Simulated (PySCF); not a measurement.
**Spinor energies of Bh(67+) (bohrium, charge +67)**

Start: [Kr] 4d4; 4d3/2 filled at m_j = -3/2, -1/2, +1/2, +3/2. Calculated with PySCF 2.14 in an even-tempered Gaussian basis (15 s from 13 bohr⁻², ratio 2.8; 14 p from 17 bohr⁻², ratio 2.8; 9 d from 17 bohr⁻², ratio 2.8; 3 f from 64 bohr⁻², ratio 3): generalised Hartree-Fock with the X2C-1e Hamiltonian and a Gaussian nucleus; one run each with spin-orbit coupling (SO) switched off, then screened by Boettger's factors.

```json
{"spinor shell": "1s1/2", "electrons": "2", "ε, spin-free (eV)": "-174292.7", "ε, screened SO (eV)": "-174057.6", "weight of nominal j (screened SO)": "1.000", "rms radius, screened SO (bohr)": "0.0118"}
{"spinor shell": "2s1/2", "electrons": "2", "ε, spin-free (eV)": "-38222.8", "ε, screened SO (eV)": "-38140.0", "weight of nominal j (screened SO)": "1.000", "rms radius, screened SO (bohr)": "0.0483"}
{"spinor shell": "2p1/2", "electrons": "2", "ε, spin-free (eV)": "-30712.1", "ε, screened SO (eV)": "-37114.5", "weight of nominal j (screened SO)": "1.000", "rms radius, screened SO (bohr)": "0.0397"}
{"spinor shell": "2p3/2", "electrons": "4", "ε, spin-free (eV)": "-30712.1", "ε, screened SO (eV)": "-28731.6", "weight of nominal j (screened SO)": "1.000", "rms radius, screened SO (bohr)": "0.0514"}
{"spinor shell": "3s1/2", "electrons": "2", "ε, spin-free (eV)": "-13131.7", "ε, screened SO (eV)": "-13099.7", "weight of nominal j (screened SO)": "1.000", "rms radius, screened SO (bohr)": "0.123"}
{"spinor shell": "3p1/2", "electrons": "2", "ε, spin-free (eV)": "-11066.5", "ε, screened SO (eV)": "-12636.9", "weight of nominal j (screened SO)": "1.000", "rms radius, screened SO (bohr)": "0.116"}
{"spinor shell": "3p3/2", "electrons": "4", "ε, spin-free (eV)": "-11066.5", "ε, screened SO (eV)": "-10549.9", "weight of nominal j (screened SO)": "1.000", "rms radius, screened SO (bohr)": "0.138"}
{"spinor shell": "3d3/2", "electrons": "4", "ε, spin-free (eV)": "-9663.0", "ε, screened SO (eV)": "-9884.2", "weight of nominal j (screened SO)": "1.000", "rms radius, screened SO (bohr)": "0.118"}
{"spinor shell": "4s1/2", "electrons": "2", "ε, spin-free (eV)": "-6091.3", "ε, screened SO (eV)": "-6078.8", "weight of nominal j (screened SO)": "1.000", "rms radius, screened SO (bohr)": "0.257"}
{"spinor shell": "4p1/2", "electrons": "2", "ε, spin-free (eV)": "-5349.1", "ε, screened SO (eV)": "-5891.5", "weight of nominal j (screened SO)": "1.000", "rms radius, screened SO (bohr)": "0.251"}
{"spinor shell": "4p3/2", "electrons": "4", "ε, spin-free (eV)": "-5349.1", "ε, screened SO (eV)": "-5165.3", "weight of nominal j (screened SO)": "1.000", "rms radius, screened SO (bohr)": "0.285"}
{"spinor shell": "4d3/2", "electrons": "4", "ε, spin-free (eV)": "-4821.9", "ε, screened SO (eV)": "-4887.0", "weight of nominal j (screened SO)": "1.000", "rms radius, screened SO (bohr)": "0.269"}
```

**Question.** Where does 3d5/2 lie, and what is the 3d spin-orbit splitting (screened SO)?

**Answer.** At -9490.0 eV, 394.19 eV above 3d3/2.

| quantity | spin-free | screened SO |
| --- | --- | --- |
| E (hartree) | -37587.73546 | -37856.08666 |
| M_J | 0 | 0 |
| ⟨J²⟩ | 4.000 | 0.000 |
| ⟨L²⟩ | 6.000 | 2.866 |
| ⟨S²⟩ | 6.000 | 2.866 |

Breit and QED terms are absent; they matter most for the inner s and p1/2 levels.

Densities and radii are taken from the X2C orbitals without a picture-change correction, which distorts them close to the nucleus.

Without spin-orbit coupling the j labels of p, d and f shells carry no meaning; the spin-free column gives the mean over the occupied spinors of each nl shell, and its ⟨J²⟩ belongs to a mixture of degenerate components.

Cost: of two timed runs behind this, the shorter took 10 s of wall time and the longer 20 s, on one thread of Arm Neoverse N1. The hosts were shared with other jobs. Work shared with other runs, such as the integrals, isn't counted.
